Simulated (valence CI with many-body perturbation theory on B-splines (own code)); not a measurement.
# Questions on Mc LXXXIV

Computed by configuration interaction combined with many-body perturbation theory (CI+MBPT): four valence electrons over a frozen Dirac-Fock core [Ar] 3d10, radial functions for each j: 11 s, 11 p, 9 d, 7 f, 5 g, 2 h, 1 i, with the one-electron correlation potential Σ1 (screened to all orders), the two-electron term Σ2, the three-electron term Σ3, Breit, model QED; selected single and double excitations, second order for the rest (own B-spline code, finite nucleus).

No measured spectrum was set against this ion. As an estimate, large intervals hold to a few tenths of a per cent, small ones and those within an open d or f shell to about a per cent. The start configuration was taken from a lighter ion of the sequence.

Levels are named by their leading jj configuration (3d3/2^4 stands for four electrons in 3d with j = 3/2), which in mixed levels can hold well under half, so a name can repeat and another be missing.

Rates and lifetimes use the calculated energies. Strong lines usually hold to 10 to 20 %, long lifetimes can be off by a factor of two.

What is the ground level?

(4s^2 4p1/2^2) J=0, composition 67 % 4s²4p² ³P + 33 % 4s²4p² ¹S.

What are the static dipole polarisabilities of the lowest levels?

(4s^2 4p1/2^2) J=0 0.00158 bohr³, of which the core gives 0.000241.

Where does the other parity begin?

At (4s 4p1/2^2 4p3/2) J=2, 1332.1 eV.

How well does LS coupling describe the low levels?

Among the lowest 20 levels the leading LS term, summed over configurations, holds 50 % on average. For single configurations the figures are 50 % in LS and 99 % in jj coupling. Terms mix most in the J = 2 level at 1864.6 eV, where the leading one holds 26 %.

Name the longest-lived excited levels whose lifetime is computed, and their main decay.

(4s^2 4p1/2 4p3/2) J=2 at 1121.4 eV lives 421 ps, mostly by E2 to (4s^2 4p1/2^2) J=0; (4s^2 4p1/2 4p3/2) J=1 at 1114.5 eV lives 142 ps, mostly by M1 to (4s^2 4p1/2^2) J=0.

What is the ionisation energy?

8305.2 eV.

Run time: the run behind this took 6 min of wall time on one thread of Intel Xeon Platinum 8488C (Sapphire Rapids). The host was shared with other jobs, which can slow a run.
